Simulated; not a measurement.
The numbers below are computed, except where a source is named.
Ag V, configuration [Kr] 4d7 (the NIST ground configuration). Code: a radial shooting solver on a logarithmic mesh with Libxc functionals. Model: Dirac Kohn-Sham, PBE, spin-unpolarised, spherical densities, point nucleus; open shells fill j = l - 1/2 first.

Radial electron density D(r) = 4 pi r^2 rho(r):

r (bohr),D(r) (e/bohr)
0.002865,7.604
0.003821,11.94
0.005056,17.99
0.00669,26.11
0.008923,36.40
0.01181,47.12
0.01562,56.21
0.02067,60.69
0.02757,58.85
0.03648,53.68
0.04826,52.85
0.06386,61.88
0.08517,74.23
0.1127,72.94
0.1491,57.69
0.1973,51.00
0.2631,59.76
0.3482,54.94
0.4606,30.84
0.6144,16.91
0.8129,18.23
1.076,15.24
1.423,7.327
1.898,2.024
2.511,0.3397
3.323,0.02766
4.397,0.0007789

D(r) has 4 maxima, at r = 0.0219, 0.0960, 0.290, 0.853 bohr, and minima at 0.0435, 0.188, 0.650 bohr, inside which lie 2.05, 11.16, 29.05 electrons.

Timing: the run behind this took 0.12 s of wall time on one thread (processor not recorded).
